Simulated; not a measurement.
Reaction (ligand exchange at the Si–C bond): `O/C=[C](\[AlH2])[SiH3]` + `BO` → `BO[SiH3]` + `O/C=[CH]\[AlH2]`

Calculated with an electronic-structure code (gas phase, PBE0-D4/def2-TZVP geometries, no zero-point term in ΔE). CCSD(T)/CBS adds triple-zeta CCSD(T) − MP2 to the extrapolated MP2 energy (def2 sets, frozen cores). This one scheme is used for every species. Double bonds are as drawn, so ΔE can hold a change between cis and trans. Functionals use def2-TZVPP. One conformer a species, not always the lowest.

| level | ΔE (kJ/mol) |
| --- | --- |
| PBE-D4 | -50.8 |
| PBE0-D4 | -55.5 |
| B2PLYP | -71.4 |
| CCSD(T)/def2-TZVPP | -64.7 |

(1) What does CCSD(T)/CBS give? (Estimate.)

Largest T1 diagnostic among the species: 0.014.

Answers

(1) The program gave: -65.3 kJ/mol. The listed levels differ from it by 14.5, 9.8, -6.1, 0.6 kJ/mol.

In def2-TZVPP, CCSD(T) changes the Hartree–Fock value by +26.9 kJ/mol (the triples alone add +4.8 kJ/mol) and MP2 changes it by +28.2 kJ/mol. The D4 term adds +6.2 kJ/mol with B3LYP and +3.6 kJ/mol with PBE0; it sums over pairs of atoms, weighted by their polarisabilities, and B3LYP, whose exchange is more repulsive, gets the larger term. From PBE to PBE0 (25 % exact exchange), in def2-TZVPP and without D4, ΔE moves by −4.4 kJ/mol.

B3LYP here is the variant with VWN-RPA as its local correlation; programs differ in this.

CCSD(T)/CBS has its own doubt, a few kJ/mol and more with outer-core shells, so smaller differences from it don't rank the levels.

Wall-clock times of runs on species here (5 to 12 atoms): PBE-D4/def2-TZVPP single point (4 runs), 0.75 to 3.1 s each; PBE0-D4/def2-TZVPP single point (4 runs), 0.65 to 3 s each; PBE0-D4/def2-TZVP vibrational analysis (3 runs), 13 s to 2.1 min each; CCSD(T)/def2-TZVPP single point (4 runs), 2.5 s to 2.1 min each. They ran on 2 to 4 threads of Arm Neoverse V1 or Arm Neoverse V2 (where recorded). Some hosts were shared, so the times are rough. The program was a development build.
